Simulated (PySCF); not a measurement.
Geometry:
| atom | x (Å) | y (Å) | z (Å) |
| --- | --- | --- | --- |
| Al1 | 1.526 | 0.003 | 1.074 |
| C2 | 1.350 | 0.169 | 3.028 |
| H3 | 0.301 | 0.296 | 3.344 |
| H4 | 1.919 | 1.028 | 3.425 |
| H5 | 1.738 | -0.725 | 3.547 |
| C6 | 3.306 | -0.164 | 0.248 |
| H7 | 3.248 | -0.299 | -0.845 |
| H8 | 3.867 | -1.024 | 0.655 |
| H9 | 3.931 | 0.728 | 0.432 |
| N10 | 0.214 | 1.107 | 0.137 |
| C11 | -0.453 | 2.363 | 0.347 |
| C12 | -0.407 | 0.000 | -0.283 |
| N13 | -1.528 | -0.003 | -1.068 |
| C14 | -1.757 | 1.016 | -2.061 |
| C15 | -2.533 | -1.027 | -0.941 |
| N16 | 0.202 | -1.105 | 0.160 |
| C17 | 0.178 | -2.363 | -0.535 |
| H18 | -1.546 | 2.245 | 0.447 |
| H19 | -0.270 | 3.092 | -0.462 |
| H20 | -0.086 | 2.821 | 1.278 |
| H21 | -0.853 | 1.623 | -2.186 |
| H22 | -1.988 | 0.546 | -3.033 |
| H23 | -2.598 | 1.684 | -1.801 |
| H24 | -2.347 | -1.620 | -0.038 |
| H25 | -2.563 | -1.708 | -1.811 |
| H26 | -3.529 | -0.562 | -0.842 |
| H27 | 1.176 | -2.826 | -0.490 |
| H28 | -0.531 | -3.088 | -0.096 |
| H29 | -0.083 | -2.248 | -1.601 |

Geometry: PBE0-D3(BJ)/def2-SVP; GIAO shifts from PySCF 2.14, gas phase, non-relativistic, averaged over equivalent atoms.

At B3LYP/pcSseg-1 (pcSseg-2 on Al) (303 basis functions):
```tsv
atoms	δ (ppm)
Al1	179.6
C12	176.5
C14/C15	39.0
C11/C17	34.3
C2/C6	-13.8
H21/H22/H23/H24/H25/H26	2.80
H18/H19/H20/H27/H28/H29	2.62
H3/H4/H5/H7/H8/H9	-0.79
N10/N16	129.7
N13	77.7
```

References, each an isolated molecule treated in the same way: ²⁷Al (571.15 ppm) vs [Al(H2O)6]3+; ¹³C (179.24 ppm) and ¹H (31.38 ppm) vs TMS; ¹⁵N (263.54 ppm) vs NH3.

Question: Estimate the result of repeating the calculation with PBE/pcSseg-1 (pcSseg-2 on Al).

Answer: 
```json
{"atoms": "Al1", "δ at PBE/pcSseg-1 (pcSseg-2 on Al)": "176.9", "change": "-2.7"}
{"atoms": "C12", "δ at PBE/pcSseg-1 (pcSseg-2 on Al)": "168.1", "change": "-8.4"}
{"atoms": "C14/C15", "δ at PBE/pcSseg-1 (pcSseg-2 on Al)": "39.3", "change": "+0.3"}
{"atoms": "C11/C17", "δ at PBE/pcSseg-1 (pcSseg-2 on Al)": "34.8", "change": "+0.5"}
{"atoms": "C2/C6", "δ at PBE/pcSseg-1 (pcSseg-2 on Al)": "-14.2", "change": "-0.4"}
{"atoms": "H21/H22/H23/H24/H25/H26", "δ at PBE/pcSseg-1 (pcSseg-2 on Al)": "2.84", "change": "+0.04"}
{"atoms": "H18/H19/H20/H27/H28/H29", "δ at PBE/pcSseg-1 (pcSseg-2 on Al)": "2.68", "change": "+0.06"}
{"atoms": "H3/H4/H5/H7/H8/H9", "δ at PBE/pcSseg-1 (pcSseg-2 on Al)": "-0.78", "change": "+0.01"}
{"atoms": "N10/N16", "δ at PBE/pcSseg-1 (pcSseg-2 on Al)": "132.1", "change": "+2.4"}
{"atoms": "N13", "δ at PBE/pcSseg-1 (pcSseg-2 on Al)": "80.9", "change": "+3.2"}
```

Referencing at the same level of theory: ²⁷Al (σ = 560.82 ppm) vs [Al(H2O)6]3+; ¹³C (σ = 180.03 ppm) and ¹H (σ = 31.20 ppm) vs TMS; ¹⁵N (σ = 265.06 ppm) vs NH3.

The largest change is at C12 (carbon bonded to 3 N). Cost: 303 basis functions. The order of the carbon signals is the same at both levels.

Experimental scales use liquid or dissolved standards, which lie at an offset from isolated NH3 (liquid NH3: subtract about 20 ppm).

Wall time of the runs with 29 atoms in the input: B3LYP/pcSseg-1 Al:pcSseg-2 NMR shielding, 38 s; PBE/pcSseg-1 Al:pcSseg-2 NMR shielding, 49 s. They ran on 2 threads of Intel Xeon 6975P-C. This isn't a like-for-like benchmark. The hosts were shared with other jobs, which can slow a run.
